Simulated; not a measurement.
A set of 12 reactions (bond dissociation), with CCSD(T)/CBS values in kJ/mol:

```tsv
reaction	ΔE
`C[O][Ge]([CH3])([F])[SH]` → `[CH3]`• + `C[O][Ge]([F])[SH]`•	370.8
`C[NH][GeH2][Cl]` → `[CH3]`• + `[NH][GeH2][Cl]`•	401.4
`[F][AlH][O][SiH3]` → `[AlH][O][SiH3]`• + F•	682.2
`NB(O)O` → `N[B]O`• + `[OH]`•	625.1
`CNB(Cl)Cl` → `Cl[B]Cl`• + `C[NH]`•	571.0
`[SiH3]SS` → `[SH]`• + `[SiH3][S]`•	279.2
`C[Si](F)(F)I` → F• + `C[Si](F)I`•	675.5
`S[Si](Cl)(Cl)Cl` → Cl• + `S[Si](Cl)Cl`•	464.3
`CO[SiH]([SiH3])S` → `[SiH3]`• + `CO[SiH]S`•	340.8
`COBB(F)Cl` → `F[B]Cl`• + `[BH]OC`•	435.1
`C[SiH2]CF` → `[CH2]F`• + `C[SiH2]`•	368.5
`CO[Si](O)(F)F` → F• + `CO[Si](O)F`•	706.6
```

Program: an electronic-structure code. Geometries: PBE0-D4/def2-TZVP. ΔE: electronic, gas phase. CCSD(T)/CBS is the MP2 limit (def2-TZVPP, def2-QZVPP) plus CCSD(T) − MP2 in def2-TZVPP, frozen cores. This one scheme is used for every species, atoms too. Functionals use def2-TZVPP. B3LYP here is the variant with VWN-RPA as its local correlation; programs differ in this. Open shells (•) are unrestricted, without spin–orbit coupling. Spin–orbit coupling would lower the free atoms: a little for Cl, F. def2 core potentials past Kr. For Ge, I outer-core shells are correlated without core-valence functions, so the limit isn't a true one: a few kJ/mol of doubt a bond, and 10 to 20 or more in all where bonds break to atoms. Scalar relativity is left out up to krypton. Each species was taken in one conformer, which may not be the lowest.

Question: Give the mean, mean absolute and largest difference (level minus CCSD(T)/CBS, kJ/mol) for: PBE-D4, PBE0-D4, ωB97X-V, B2PLYP, PBE, B3LYP, HF/def2-TZVPP, MP2/def2-TZVPP, CCSD/def2-TZVPP, CCSD(T)/def2-TZVPP, HF/def2-QZVPP, MP2/def2-QZVPP, MP2/CBS(def2), CCSD/CBS(def2). (An estimate is asked.)

Answer: the program gave:
| level | mean | mean absolute | largest |
| --- | --- | --- | --- |
| PBE-D4 | -18.4 | 20.2 | -36.3 |
| PBE0-D4 | -21.2 | 21.2 | -38.2 |
| ωB97X-V | -5.1 | 6.3 | -13.5 |
| B2PLYP | -21.4 | 21.4 | -32.7 |
| PBE | -24.8 | 25.2 | -45.0 |
| B3LYP | -36.0 | 36.0 | -55.9 |
| HF/def2-TZVPP | -137.2 | 137.2 | -175.4 |
| MP2/def2-TZVPP | 7.4 | 10.3 | 18.9 |
| CCSD/def2-TZVPP | -23.3 | 23.3 | -37.1 |
| CCSD(T)/def2-TZVPP | -14.5 | 14.5 | -21.5 |
| HF/def2-QZVPP | -137.1 | 137.1 | -172.2 |
| MP2/def2-QZVPP | 15.8 | 16.9 | 26.1 |
| MP2/CBS(def2) | 21.9 | 22.0 | 32.7 |
| CCSD/CBS(def2) | -8.8 | 8.8 | -15.7 |

The largest T1 diagnostic in the set is 0.015, for `[BH]OC`• (customary mark 0.045).

CCSD(T)/CBS is a level of theory with its own doubt, and the functionals carry their triple-zeta basis error, so these figures describe this set and don't rank the functionals.

Wall times of runs on species here (2 to 13 atoms): PBE-D4/def2-TZVPP single point (31 runs), 0.45 to 14 s each on 2 to 4 threads, plus one NVIDIA H100 GPU for one of the runs; wB97X-V/def2-TZVPP single point (31 runs), 0.86 to 35 s each on 2 to 4 threads, plus one NVIDIA H100 GPU for one of the runs; PBE0-D4/def2-TZVP relaxation (31 runs), 1.4 s to 4.1 min each on 2 to 4 threads, plus one NVIDIA H100 GPU for 2 of the runs; PBE0-D4/def2-TZVP vibrational analysis (29 runs), 2.7 s to 10 min each on 2 to 4 threads. They ran on various AMD EPYC, Arm Neoverse and Intel Xeon processors (where recorded). Some hosts and some GPUs were shared, and the program was a development build.
